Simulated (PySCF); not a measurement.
Job file and geometry (Å, from GFN2-xTB) of an NMR shielding run on SMILES O=[C](O)[Ge@H]1[CH2]C=C[S]1, C$_{4}$H$_{6}$GeO$_{2}$S, GIAO PBE0/pcSseg-1 NMR shielding, non-relativistic, gas phase (PySCF); density fitting, a coarse starting grid and PySCF grid level 2 are the driver's defaults:

```
$ OMP_NUM_THREADS=1 python probes_run.py task.json out

{"job": {"kind": "nmr", "xc": "PBE0", "basis": "pcSseg-1"}, "charge": 0, "multiplicity": 1}
O      3.404663    -0.313276    -0.324437
C      2.363163    -0.080870     0.215184
O      2.234419     0.278016     1.485833
Ge     0.544174    -0.182729    -0.637867
C     -0.890922    -0.990234     0.507124
C     -1.954175     0.045500     0.674944
C     -1.849781     1.259046     0.158151
S     -0.463237     1.798250    -0.790209
H      3.094970     0.361748     1.934833
H      0.732125    -0.808638    -2.016233
H     -0.488786    -1.276962     1.481518
H     -1.300666    -1.890684     0.046259
H     -2.828199    -0.223332     1.250909
H     -2.598426     2.023692     0.271851
```

Task: Write the output of this run.

Result: 
```
coarse grid: 59648 points
cycle   1  E = -2780.4780873636  dE =  6.677e-01  |g| = 1.256e+00  |ddm| = 3.768e+00
cycle   2  E = -2780.0470754384  dE =  4.310e-01  |g| = 1.947e+00  |ddm| = 1.873e+00
cycle   3  E = -2780.6523982373  dE = -6.053e-01  |g| = 4.401e-01  |ddm| = 1.420e+00
cycle   4  E = -2780.6850561684  dE = -3.266e-02  |g| = 1.280e-01  |ddm| = 3.030e-01
cycle   5  E = -2780.6875905195  dE = -2.534e-03  |g| = 3.534e-02  |ddm| = 9.423e-02
cycle   6  E = -2780.6878284661  dE = -2.379e-04  |g| = 8.520e-03  |ddm| = 3.054e-02
cycle   7  E = -2780.6878389152  dE = -1.045e-05  |g| = 2.736e-03  |ddm| = 7.898e-03
cycle   8  E = -2780.6878405026  dE = -1.587e-06  |g| = 1.089e-03  |ddm| = 3.444e-03
final grid: 124264 points
cycle   9  E = -2780.6878863861  dE =  7.506e-07  |g| = 2.061e-03  |ddm| = 3.091e-03
cycle  10  E = -2780.6878833494  dE =  3.037e-06  |g| = 4.039e-03  |ddm| = 5.285e-03
cycle  11  E = -2780.6878874699  dE = -4.120e-06  |g| = 2.012e-04  |ddm| = 3.455e-03
cycle  12  E = -2780.6878874770  dE = -7.162e-09  |g| = 4.194e-05  |ddm| = 1.389e-04
cycle  13  E = -2780.6878874774  dE = -3.520e-10  |g| = 8.411e-06  |ddm| = 3.260e-05
converged SCF energy = -2780.6878874774

GIAO shielding tensors (ppm)
atom      isotropic    diamagn.    paramagn.     s11        s22        s33       span
  0 O     -163.222     400.569    -563.791   -470.194   -241.753    222.282    692.476
  1 C        7.121     253.780    -246.659    -94.717     43.128     72.953    167.670
  2 O      109.126     391.996    -282.869    -54.700    149.136    232.943    287.643
  3 Ge    1347.826    2753.777   -1405.950   1279.422   1370.356   1393.700    114.278
  4 C      157.418     250.973     -93.555    134.401    157.392    180.461     46.061
  5 C       58.645     254.211    -195.566    -45.985     79.199    142.719    188.704
  6 C       51.787     258.132    -206.344    -44.042     75.825    123.580    167.622
  7 S      563.790    1057.044    -493.254    376.247    513.244    801.878    425.630
  8 H       25.087      28.291      -3.204     18.285     22.550     34.426     16.141
  9 H       25.922      27.836      -1.913     19.249     20.493     38.025     18.776
 10 H       29.114      30.192      -1.078     23.753     27.370     36.219     12.466
 11 H       29.256      29.599      -0.343     23.754     27.029     36.985     13.230
 12 H       25.630      29.014      -3.385     22.678     25.794     28.417      5.739
 13 H       25.641      29.363      -3.722     21.695     26.096     29.131      7.436
```

Relativistic effects, spin–orbit coupling among them, are left out; they matter for Ge and for the light atoms bonded to it.

Size and cost of the density-fitted run: 197 basis functions, 47 s wall time on 1 thread of an Arm Neoverse V1, shared host; peak memory 0.82 GiB.
